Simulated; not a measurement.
Consider the substitution at a C–N bond: `N=CN=CF` + `[SiH3][TeH]` → `N=C[Te][SiH3]` + `N=CF`.

Gas-phase electronic energies from the program, PBE0-D4/def2-TZVP geometries. CCSD(T)/CBS is the MP2 limit (def2-TZVPP, def2-QZVPP) plus CCSD(T) − MP2 in def2-TZVPP, frozen cores. This one scheme is used for every species. Functionals use def2-TZVPP. B3LYP here is the variant with VWN-RPA as its local correlation; programs differ in this. def2 core potentials past Kr. For Te outer-core shells are correlated without core-valence functions, which leaves a few kJ/mol of doubt a bond. Each species was taken in one conformer, which may not be the lowest.

`N=CN=CF`:

Z-matrix (Å, degrees):
```
C
N 1 1.406
N 1 1.260 2 122.7
H 1 1.091 2 118.1 3 179.9
C 2 1.248 1 121.0 3 177.6
H 3 1.022 1 109.4 2 -0.0
F 5 1.336 2 125.3 1 -0.2
H 5 1.086 2 123.6 1 179.8
```

`[SiH3][TeH]`:

Z-matrix (Å, degrees):
```
Si
Te 1 2.494
H 1 1.484 2 111.4
H 1 1.484 2 111.4 3 122.4
H 1 1.484 2 104.9 3 -118.8
H 2 1.658 1 91.7 3 -60.9
```

`N=C[Te][SiH3]`:

Cartesian coordinates in Å:
```
N -0.136 0.472 1.960
C -0.573 -0.654 1.629
Te -0.598 -1.655 -0.266
Si 0.362 0.258 -1.537
H 0.288 1.006 1.202
H -1.031 -1.289 2.390
H 1.544 0.793 -0.810
H 0.771 -0.282 -2.856
H -0.626 1.352 -1.712
```

`N=CF`:

Z-matrix (Å, degrees):
```
C
N 1 1.242
F 1 1.328 2 120.0
H 1 1.092 2 129.8 3 -180.0
H 2 1.016 1 110.6 3 -180.0
```

(1) Is it downhill or uphill in electronic energy at CCSD(T)/CBS, and by how much? (An estimate is asked.)

(2) What do these levels give: PBE-D4, r2SCAN-D4, B2PLYP, PBE, PBE0, B3LYP, HF/def2-TZVPP, MP2/def2-TZVPP, HF/def2-QZVPP, MP2/def2-QZVPP, MP2/CBS(def2), CCSD/CBS(def2)? (Best estimate.)

Largest T1 diagnostic among the species: 0.014.

Answers

(1) Computed: Nearly level: ΔE = -2.6 kJ/mol.

(2) The program gave: PBE-D4 -4.2, r2SCAN-D4 0.7, B2PLYP 3.5, PBE -0.5, PBE0 7.6, B3LYP 7.4, HF/def2-TZVPP 26.9, MP2/def2-TZVPP -3.0, HF/def2-QZVPP 25.6, MP2/def2-QZVPP -6.6, MP2/CBS(def2) -8.4, CCSD/CBS(def2) 1.7 kJ/mol.

In def2-TZVPP, CCSD(T) changes the Hartree–Fock value by −24.1 kJ/mol (the triples alone add −4.2 kJ/mol) and MP2 changes it by −30.0 kJ/mol. From PBE to PBE0 (25 % exact exchange), in def2-TZVPP and without D4, ΔE moves by +8.1 kJ/mol.

Wall times of runs on species here (5 to 9 atoms): PBE-D4/def2-TZVPP single point (4 runs), 0.8 to 2.6 s each on 2 to 4 threads; PBE0-D4/def2-TZVPP single point (4 runs), 0.75 to 2.8 s each on 2 to 4 threads; MP2/def2-QZVPP single point (3 runs), 9 to 22 s each on 2 to 4 threads; PBE0-D4/def2-TZVP relaxation (4 runs), 7 to 52 s each on 2 to 4 threads; CCSD(T)/def2-TZVPP single point (4 runs), 5.5 to 93 s each on 2 to 4 threads; CCSD(T)/def2-QZVPP single point, 5.7 min on 2 threads. They ran on Arm Neoverse V1 or Arm Neoverse V2 (where recorded). Some hosts were shared, so the times are rough. The program was a development build.
